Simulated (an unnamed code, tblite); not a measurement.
Removing and adding an electron: TiCpCl2(PH3) (C5H8Cl2PTi). Total charge 0; doublet. Geometry: r2SCAN-D4/def2-SVP. The unnamed code, gas phase; energy differences of separate SCF runs; the oxidised species is a singlet (the triplet lies 2.12 eV higher at PBE0-D4/def2-TZVP); the reduced species is a triplet (the singlet lies 0.48 eV higher at PBE0-D4/def2-TZVP).

Cartesian coordinates in Å:
```
Ti -0.4735 -0.2438 0.8423
C 0.7796 -0.0112 -1.1965
C -0.2116 -1.0139 -1.3751
C 0.0530 -2.0557 -0.4462
C 1.2146 -1.6912 0.3054
C 1.6627 -0.4283 -0.1661
H 0.8600 0.9144 -1.7695
H -1.0552 -0.9714 -2.0644
H -0.5468 -2.9569 -0.3116
H 1.6639 -2.2635 1.1182
H 2.4991 0.1429 0.2373
Cl 0.2954 0.4317 2.8760
Cl -2.7091 -0.5956 1.0040
P -0.8977 2.1830 0.3024
H 0.1620 3.1299 0.2682
H -1.7242 2.8300 1.2537
H -1.5721 2.5996 -0.8781
```

The xTB rows come from tblite. No other spin state of charge 0 was run.

```json
{"level": "GFN2-xTB", "−HOMO (eV)": "–", "vertical IE (eV)": "10.99", "−LUMO (eV)": "–", "vertical EA (eV)": "5.87", "HOMO–LUMO gap (eV)": "–", "IE − EA (eV)": "5.12", "remarks": "–"}
{"level": "PBE0-D4/def2-TZVP", "−HOMO (eV)": "5.58", "vertical IE (eV)": "6.88", "−LUMO (eV)": "1.94", "vertical EA (eV)": "0.76", "HOMO–LUMO gap (eV)": "3.64", "IE − EA (eV)": "6.12", "remarks": "HOMO above zero (-1 triplet)"}
{"level": "r2SCAN0-D4/def2-TZVP", "−HOMO (eV)": "5.93", "vertical IE (eV)": "7.03", "−LUMO (eV)": "1.87", "vertical EA (eV)": "0.83", "HOMO–LUMO gap (eV)": "4.06", "IE − EA (eV)": "6.20", "remarks": "HOMO above zero (-1 triplet)"}
```

Problem. Estimate the rows for GFN1-xTB, PBE-D4/def2-TZVP.

Solution. 
```tsv
level	−HOMO (eV)	vertical IE (eV)	−LUMO (eV)	vertical EA (eV)	HOMO–LUMO gap (eV)	IE − EA (eV)	remarks
GFN1-xTB	–	12.38	–	7.12	–	5.26	–
PBE-D4/def2-TZVP	3.80	6.42	3.07	0.64	0.73	5.78	HOMO above zero (-1 triplet)
```

   A HOMO above zero means that the electron is unbound at that level or that self-interaction error raises the level; the energy of removing that electron tells which. HOMO and LUMO are the levels of the spin that leaves or enters (xTB has no such levels and no spin-polarisation term). Other spin states of the ions may lie lower, which would lower the ionisation energy or raise the affinity. Raw xTB energy differences between charge states are shifted by several eV; the methods need an empirical correction for them. Sets without diffuse functions give affinities that are too small.

Wall times with 17 atoms in the input: PBE-D4/def2-TZVP single point in the unnamed code (3 runs), 11 to 23 s each on 4 threads; PBE0-D4/def2-TZVP single point in the unnamed code (3 runs), 20 to 96 s each on 4 threads; r2SCAN0-D4/def2-TZVP single point in the unnamed code (3 runs), 30 s to 4.2 min each on 4 threads. They ran on Arm Neoverse V1. The times give a sense of scale, and aren't a controlled comparison. The hosts were shared, so the times are rough. The unnamed code was a development build.
